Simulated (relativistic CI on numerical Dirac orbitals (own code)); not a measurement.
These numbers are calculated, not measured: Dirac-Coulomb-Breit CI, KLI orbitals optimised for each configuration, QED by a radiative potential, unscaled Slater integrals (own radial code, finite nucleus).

Configuration list (outside the closed core [Kr] 4d10): 4f14.5s2.5p6, 4f14.5s2.5p5.5d, 4f14.5s2.5p5.5f, 4f14.5s.5p6.5d, 4f14.5s2.5p5.5g, 4f14.5s.5p6.5f, 4f14.5s2.5p5.6s, 4f14.5s.5p6.5g, 4f14.5s2.5p5.6p, 4f14.5s2.5p5.6d, 4f14.5s.5p6.6s, 4f13.5s2.5p6.5d, 4f14.5s2.5p5.6f, 4f14.5s.5p6.6p, 4f14.5p6.5d.5f, 4f14.5p6.5d2, 4f14.5p5.5d3, 4f14.5p5.5d2.5f, 4f14.5p5.5d2.5g, 4f14.5p5.5d2.6s, 4f14.5p6.5f2, 4f14.5p5.5d.5f2, 4f14.5p5.5f3, 4f14.5p5.5f2.5g, 4f14.5p5.5f2.6s, 4f14.5p6.5g2, 4f14.5p5.5d.5g2, 4f14.5p5.5f.5g2, 4f14.5p5.5g3, 4f14.5p5.5g2.6s. Double excitations out of closed p, d and f shells are left out; levels of such configurations are missing from the list, as are those of other unlisted configurations, and high levels can miss mixing partners. These lack a partner that the ground configuration has and come out too high: 4f14.5s2.5p5.6p, 4f14.5s2.5p5.6d, 4f13.5s2.5p6.5d, 4f14.5s2.5p5.6f.

At this charge energies of transitions that change n are usually good to better than 1 %, and those within a shell (Δn = 0) to a few per cent.

Outline of the computed level scheme of Bh XL. Lowest level of each configuration: 4f14.5s2.5p6 1S_0 at 0.000 eV; 4f14.5s2.5p5.5d 3P°_0 at 144.662 eV; 4f14.5s2.5p5.5f 3D_1 at 370.701 eV; 4f14.5s2.5p5.6s 3P°_2 at 447.981 eV; 4f14.5s.5p6.5d 3D_1 at 451.618 eV; 4f14.5s2.5p5.6p 3P_1 at 498.529 eV; 4f14.5s2.5p5.5g 3F°_2 at 564.844 eV.

Some strong electric-dipole decays among the lowest 45 levels: 4f14.5s2.5p5.5d 3D°_1 → 4f14.5s2.5p6 1S_0 (6.4e+12 s⁻¹); 4f14.5s2.5p5.6s 1P°_1 → 4f14.5s2.5p6 1S_0 (3.9e+12 s⁻¹); 4f14.5s.5p6.5d 3D_2 → 4f14.5s2.5p5.5d 3F°_3 (2.9e+12 s⁻¹); 4f14.5s.5p6.5d 3D_3 → 4f14.5s2.5p5.5d 3F°_4 (2.7e+12 s⁻¹); 4f14.5s.5p6.5d 3D_1 → 4f14.5s2.5p5.5d 3P°_1 (2.3e+12 s⁻¹); 4f14.5s2.5p5.6p 3D_2 → 4f14.5s2.5p5.5d 3F°_3 (2.1e+12 s⁻¹); 4f14.5s2.5p5.5d 1P°_1 → 4f14.5s2.5p6 1S_0 (1.9e+12 s⁻¹); 4f14.5s.5p6.5d 3D_1 → 4f14.5s2.5p5.5d 3D°_2 (1.9e+12 s⁻¹).

LS names give the leading component of a level, which can be under half, so a name can repeat, a term be missing and a line seem to break the LS rules.

The calculation behind this needed 9.7 s (wall time) on one thread of Intel Xeon Platinum 8488C (Sapphire Rapids). The host was shared, so the time is rough.
